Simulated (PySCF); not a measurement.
**Magnetisability and related constants of `F[PH+](F)Br`, [BrF2HP]+, charge +1**

Level of theory: GIAO wB97X/pcSseg-2 magnetisability, rotational g tensor and spin-rotation constants, non-relativistic, gas phase (PySCF 2.14.0). Geometry: PBE0-D3(BJ)/def2-SVP.

Input:
```
{"job": {"kind": "mag", "xc": "wB97X", "basis": "pcSseg-2"}, "charge": 1, "multiplicity": 1}
F     -0.627191     1.240456    -0.682333
P     -0.077431     0.000968     0.043865
F     -0.654573    -1.210108    -0.708459
Br     1.998613    -0.022188    -0.005217
H     -0.630795    -0.006863     1.334477
```
Coordinates are in Å.

Command: `OMP_NUM_THREADS=1 python excited_run.py task.json out`

(1) Show the output.

Answers

(1) Atoms count from 0.
```
coarse grid: 26816 points
cycle   1  E = -3115.5172056258  dE = -9.549e-02  |g| = 1.293e+00  |ddm| = 1.999e+00
cycle   2  E = -3115.5413323398  dE = -2.413e-02  |g| = 1.140e+00  |ddm| = 1.092e+00
cycle   3  E = -3115.6962811560  dE = -1.549e-01  |g| = 1.973e-01  |ddm| = 5.376e-01
cycle   4  E = -3115.7008170893  dE = -4.536e-03  |g| = 5.061e-02  |ddm| = 8.200e-02
cycle   5  E = -3115.7010811158  dE = -2.640e-04  |g| = 6.226e-03  |ddm| = 2.457e-02
cycle   6  E = -3115.7010949661  dE = -1.385e-05  |g| = 1.354e-03  |ddm| = 9.264e-03
cycle   7  E = -3115.7010961680  dE = -1.202e-06  |g| = 3.805e-04  |ddm| = 2.824e-03
final grid: 53584 points
cycle   8  E = -3115.7011172213  dE = -7.410e-07  |g| = 7.857e-04  |ddm| = 1.721e-03
cycle   9  E = -3115.7011172503  dE = -2.894e-08  |g| = 7.369e-04  |ddm| = 5.314e-04
cycle  10  E = -3115.7011172973  dE = -4.704e-08  |g| = 7.317e-05  |ddm| = 2.370e-04
cycle  11  E = -3115.7011172999  dE = -2.589e-09  |g| = 4.382e-05  |ddm| = 9.771e-05
cycle  12  E = -3115.7011173006  dE = -6.457e-10  |g| = 1.301e-05  |ddm| = 5.199e-05
converged SCF energy = -3115.7011173006

Magnetisability tensor (1e-30 J/T^2)
     -872.43        0.27        3.42
        0.27     -845.40       -0.29
        3.42       -0.29     -821.26
isotropic -846.36   principal values    -872.66   -845.40   -821.03
isotropic susceptibility -50.969 1e-6 cm^3/mol

Inertial axes            a          b          c
rot. const./GHz      7.5394     2.1626     1.7999
chi total           -52.377    -50.911    -49.619
chi diamagnetic    -204.616   -523.096   -614.533
chi paramagnetic    152.238    472.185    564.914
quadrupole/D A        6.907     -6.544     -0.363
g nuclear            0.5014     0.4754     0.4699
g electronic        -0.5392    -0.4797    -0.4777
g total             -0.0378    -0.0043    -0.0077

Spin-rotation constants (kHz, H = +C I.J)
atom  isotope        aa         bb         cc
  0    19F       10.237      2.465      2.970
  1    31P       12.708      4.054      3.728
  2    19F       10.237      2.464      2.970
  3   79Br        5.838      4.766      4.222
  4     1H       -0.819     -0.246      0.100
```

The calculation is non-relativistic, which matters for the atoms heavier than Zn. For an ion the centre-of-mass motion in the field is neglected.

It took 16 s wall time on 1 thread of an AMD EPYC 9R45 96-Core, shared host, peak memory 0.9 GiB.
